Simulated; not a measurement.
Two isomers of CH6O2Si2: A = `O[SiH]1OC[SiH2]1`, B = `[SiH3]OC1O[SiH2]1`.

Gas-phase electronic energies from the program, PBE0-D4/def2-TZVP geometries. CCSD(T)/CBS adds triple-zeta CCSD(T) − MP2 to the extrapolated MP2 energy (def2 sets, frozen cores). DFT in def2-TZVPP. B3LYP here is the variant with VWN-RPA as its local correlation; programs differ in this. One conformer a species, not always the lowest.

A:

```xyz
11

O    -1.703   -1.219   -1.111
Si   -0.872   -0.739    0.221
O    -0.867    0.906    0.484
C     0.465    1.384    0.182
Si    1.382   -0.287   -0.092
H    -2.605   -1.519   -0.993
H    -1.463   -1.434    1.397
H     0.435    2.030   -0.699
H     0.835    1.972    1.026
H     2.341   -0.629    0.992
H     2.053   -0.463   -1.408
```

B:

```xyz
11

Si    0.483    1.682   -0.654
O     0.987    0.517    0.401
C     0.621   -0.805    0.247
O     0.325   -1.449    1.493
Si   -1.072   -1.424    0.572
H     1.030    1.449   -2.017
H    -1.003    1.676   -0.736
H     0.982    2.967   -0.115
H     1.356   -1.365   -0.333
H    -1.572   -2.735    0.104
H    -2.137   -0.513    1.038
```

**Question.** Which isomer does CCSD(T)/CBS put lower? Give the gap. (Best estimate.)

**Answer.** Computed: A, by 155.6 kJ/mol.

**Question.** Give E(B) − E(A) in kJ/mol with CCSD(T)/def2-SVP, B3LYP, CCSD(T)/def2-TZVPP, LDA (SPW92), PBE0-D4, B2PLYP, HF/def2-TZVPP. (Estimate.)

**Answer.** The calculation gave: CCSD(T)/def2-SVP 132.0, B3LYP 145.2, CCSD(T)/def2-TZVPP 151.5, LDA (SPW92) 154.6, PBE0-D4 159.5, B2PLYP 147.7, HF/def2-TZVPP 147.4. None reverses the order clearly.

**Question.** Does the order hold for the free energy at 298.15 K (harmonic terms from PBE0-D4)? (Estimate.)

**Answer.** Computed: Yes: G(B) − G(A) = +142.1 kJ/mol, for one conformer each.

Largest T1 diagnostic: 0.015.

Leaving LDA and LC-ωPBE aside and taking each functional with its dispersion term where it has one, the values, not all of them listed here, spread over 21.9 kJ/mol, from BLYP-D4 to PBE-QIDH. LDA lies +3.9 kJ/mol from PBE without D4. From r2SCAN to r2SCAN0 (25 % exact exchange), in def2-TZVPP and without D4, E(B) − E(A) moves by +7.8 kJ/mol.

Wall times of runs on species here (11 atoms): BLYP-D4/def2-TZVPP single point (2 runs), 1.2 to 2.3 s each; LC-wPBE/def2-TZVPP single point (2 runs), 1.6 to 2.9 s each; PBE0-D4/def2-TZVPP single point (2 runs), 1.9 to 3.2 s each; PBE0-D4/def2-TZVP relaxation (2 runs), 17 to 45 s each; CCSD(T)/def2-TZVPP single point (2 runs), 40 s to 2.9 min each; PBE0-D4/def2-TZVP vibrational analysis (2 runs), 85 s to 2.7 min each. They ran on 4 threads of Arm Neoverse V2 or Intel Xeon 6975P-C. The hosts were shared, so the times are rough. The program was a development build.
